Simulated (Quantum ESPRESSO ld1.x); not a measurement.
Species: Md45+. Configuration: [Kr] 4d10 4f10. Calculated with ld1.x of Quantum ESPRESSO 7.5: Dirac Kohn-Sham, relativistic LDA (MacDonald-Vosko exchange, VWN5 correlation), spin-unpolarised, spherical densities, point nucleus; open shells fill j = l - 1/2 first.

Normalised radial functions P(r) = r R(r) (large component), r in bohr:

```
   r/bohr * 4p1/2 (the largest magnitude, 2.27, reaches the edge; | marks zero)
0.0007295                             |*
0.0008291                             |*
0.0009424                             |*
 0.001071                             |*
 0.001217                             |*
 0.001373                             |*
  0.00156                             | *
 0.001773                             | *
 0.002015                             | *
  0.00229                             | *
 0.002603                             |  *
 0.002958                             |  *
 0.003362                             |  *
 0.003821                             |   *
 0.004343                             |   *
 0.004936                             |    *
  0.00561                             |    *
 0.006377                             |     *
 0.007247                             |      *
 0.008237                             |      *
 0.009362                             |       *
  0.01056                             |        *
    0.012                             |         *
  0.01363                             |         *
   0.0155                             |          *
  0.01761                             |          *
  0.02002                             |           *
  0.02275                             |           *
  0.02586                             |          *
  0.02939                             |         *
   0.0334                             |       *
  0.03796                             |    *
  0.04315                             |*
  0.04904                           * |
  0.05574                      *      |
  0.06335                  *          |
    0.072               *             |
  0.08118             *               |
  0.09226             *               |
   0.1049               *             |
   0.1192                    *        |
   0.1355                          *  |
    0.154                             |     *
    0.175                             |             *
   0.1989                             |                    *
    0.226                             |                         *
   0.2569                             |                          *
    0.292                             |                        *
   0.3318                             |                    *
   0.3771                             |               *
   0.4286                             |          *
   0.4872                             |     *
   0.5537                             |  *
   0.6243                             | *
   0.7096                             |*
   0.8064                             *
   0.9166                             *
    1.042                             *
    1.184                             *
    1.346                             *
    1.529                             *
```

4p1/2: eigenvalue -3458.8 eV, 2 radial nodes at r = 0.0453, 0.141 bohr, <r> = 0.265 bohr, 90 % of the charge inside 0.383 bohr.

Timing: the run behind this took 0.87 s (wall time) on one thread of Intel Xeon at 2.6 GHz. The host was shared with other jobs, which can slow a run.
